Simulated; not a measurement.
Species: C2H2B, charge 0, doublet. C2H2B (SMILES [C]#CB, doublet).
B3LYP-D3(BJ)/def2-TZVP minimum from the program:
```
B
C 1 1.4650
C 2 1.2829 1 167.84
H 1 1.1909 2 120.71 3 0.00
H 1 1.1935 4 120.07 2 180.00
```
Charge 0, spin multiplicity 2.

Total energies in cc-pVTZ, 13 correlated electrons, 3 frozen orbitals. UHF or UKS for unpaired electrons; spin-orbit terms are left out. Cores are frozen in correlated methods. No relativity. The UHF reference of C2H2B (BC#[C], doublet) is spin-contaminated (<S^2> up to 0.03 over the pure value in the sets run).

```tsv
method	program	energy (Eh)	minus CCSDT(Q) (mEh)
HF	unnamed code	-101.45202	401.17
MP2	unnamed code	-101.79374	59.46
CCSD	unnamed code	-101.82995	23.24
CCSD(T)	unnamed code	-101.84902	4.18
CCSDT(Q)	unnamed code	-101.85320	0.00
```

Rough core times of the program's runs on a shared machine: CCSD(T) 3 min, CCSDT(Q) 80 min.
